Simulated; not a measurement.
Results of a calculation; reference values are marked as such.
All-electron atom: Am III in [Hg] 5f(up 3.5, down 3.5) 7s2 6p(up 2, down 2) (fractional occupations, a model configuration).

Code: a radial shooting solver on a logarithmic mesh with Libxc functionals. Model: scalar-relativistic Kohn-Sham, BLYP, spin-polarised, spherical densities, finite nucleus; Fermi nuclear charge, rms radius 5.9048 fm.

Energy parts (hartree):
| part | energy |
|---|---|
| total | -30365.0063 |
| kinetic | 36156.4979 |
| electron-nucleus | -77202.4311 |
| Hartree | 11181.5990 |
| exchange-correlation | -500.6721 |

Orbitals (lengths in bohr, moments of r in powers of bohr; r(90%) holds 90 % of the orbital's charge):
1s: occ. 2; eigenvalue (hartree) -4609.554; <r> 0.01301; r(90%) 0.0242
2s: occ. 2; eigenvalue (hartree) -873.3270; <r> 0.05459; r(90%) 0.0854
2p: occ. 6; eigenvalue (hartree) -717.8602; <r> 0.05131; r(90%) 0.0840
3s: occ. 2; eigenvalue (hartree) -223.3492; <r> 0.1409; r(90%) 0.207
3p: occ. 6; eigenvalue (hartree) -180.5044; <r> 0.1459; r(90%) 0.218
3d: occ. 10; eigenvalue (hartree) -145.0201; <r> 0.1329; r(90%) 0.206
4s: occ. 2; eigenvalue (hartree) -58.52017; <r> 0.3041; r(90%) 0.435
4p: occ. 6; eigenvalue (hartree) -44.53579; <r> 0.3288; r(90%) 0.474
4d: occ. 10; eigenvalue (hartree) -31.05226; <r> 0.3406; r(90%) 0.503
4f: occ. 14; eigenvalue (hartree) -16.99096; <r> 0.3338; r(90%) 0.515
5s: occ. 2; eigenvalue (hartree) -13.74623; <r> 0.6263; r(90%) 0.883
5p: occ. 6; eigenvalue (hartree) -9.34931; <r> 0.7067; r(90%) 1.00
5d: occ. 10; eigenvalue (hartree) -4.88187; <r> 0.8243; r(90%) 1.20
6s: occ. 2; eigenvalue (hartree) -2.64489; <r> 1.370; r(90%) 1.94
6p: occ. 4; eigenvalue (hartree) -1.58346; <r> 1.682; r(90%) 2.41
5f: occ. 7; eigenvalue (hartree) -0.86719; <r> 1.255; r(90%) 2.00
7s: occ. 2; eigenvalue (hartree) -0.65477; <r> 3.220; r(90%) 4.56

The highest occupied level is 7s at -17.817 eV. The density falls to 0.001 e/bohr^3 at r = 4.61 bohr. The electron density at the nucleus is 8.757e+06 e/bohr^3 (large components only).

Time and hardware: the calculation behind this needed 0.45 s (wall time) on one thread (processor not recorded).
